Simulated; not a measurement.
What each rung costs, and what it gives

Saddle point of C$_{2}$H$_{10}$AlN, closed shell (CH₅Al ([CH3][AlH2]) + CH₅N ([CH3][NH2]) → CH₆AlN ([CH3][NH][AlH2]) + CH₄; bonds formed: C2–H5; dative contacts that become bonds: Al1–N6; bonds broken: Al1–C2, H5–N6), PBE0-D4/def2-TZVP structure:

```
14
angstrom
Al -0.5336 -0.9083 0.8590
C -0.7507 1.2439 1.0914
H -1.8249 -1.4296 0.0942
H -0.0496 -1.4761 2.2614
H 0.2399 0.6110 0.3202
N 0.9003 -0.4143 -0.2949
C 0.8001 -0.4280 -1.7441
H -1.5765 0.9136 1.7443
H -1.2167 1.8748 0.3316
H -0.1060 1.8531 1.7285
H 1.8486 -0.5605 0.0247
H -0.2109 -0.1338 -2.0384
H 0.9820 -1.4212 -2.1689
H 1.4980 0.2752 -2.2090
```

Barriers are electronic and count from the start structure reached by relaxing down the imaginary mode.

Program: an electronic-structure code. Basis: as named in each row. Cores are frozen in the correlated methods. B3LYP uses VWN-RPA correlation. Extrapolation: Hartree–Fock as exp(−7.88 √X), correlation as X^−2.97.

Times are rough, for one single point on 4 threads of a shared host (Arm Neoverse V2).

The estimate by CCSD(T) at an estimated basis limit (MP2 extrapolated from triple and quadruple zeta, plus CCSD(T) − MP2 in triple zeta) is 35.83 kcal/mol.

```
      method       basis  time (s)  barrier (kcal/mol)  method less estimate
          HF      STO-3G   under 1               58.99                 23.16
      PBE-D4      STO-3G   under 1               30.38                 -5.45
       SPW92    def2-SVP   under 1               24.55                -11.29
    B3LYP-D4       6-31G   under 1               38.25                  2.42
      PBE-D4    def2-SVP   under 1               28.56                 -7.27
     PBE0-D4    def2-SVP         1               32.48                 -3.35
       SPW92  def2-TZVPP         1               25.18                -10.65
      PBE-D4  def2-TZVPP         2               29.07                 -6.76
    B3LYP-D4  def2-TZVPP         2               34.09                 -1.74
     BLYP-D4  def2-TZVPP         2               31.44                 -4.39
    BHLYP-D4  def2-TZVPP         2               38.47                  2.64
CAM-B3LYP-D4  def2-TZVPP         3               35.25                 -0.59
     PBE0-D4  def2-TZVPP         3               32.61                 -3.22
  r2SCAN0-D4  def2-TZVPP         4               33.86                 -1.97
   r2SCAN-D4  def2-TZVPP         4               31.23                 -4.61
     wB97M-V    def2-SVP         4               34.94                 -0.89
     CCSD(T)    def2-SVP         4               38.49                  2.66
      B2PLYP  def2-TZVPP         6               34.99                 -0.84
    PBE-QIDH  def2-TZVPP         6               34.99                 -0.84
  RPA on PBE  def2-TZVPP         6               36.17                  0.34
     wB97X-V  def2-TZVPP         8               35.86                  0.03
     wB97M-V  def2-TZVPP         8               35.58                 -0.25
      B97M-V  def2-TZVPP        10               35.46                 -0.37
         MP2  def2-QZVPP        26               34.09                 -1.74
     CCSD(T)  def2-TZVPP       160               36.51                  0.68
```

All methods are single points on the PBE0-D4 structures.

No T1 diagnostic of these runs exceeds 0.012.

The step is the kind of exchange with an N–H group that builds nitride films in atomic layer and chemical vapour deposition.

Labels in which every atom is bracketed show which atoms are joined, not bond orders.
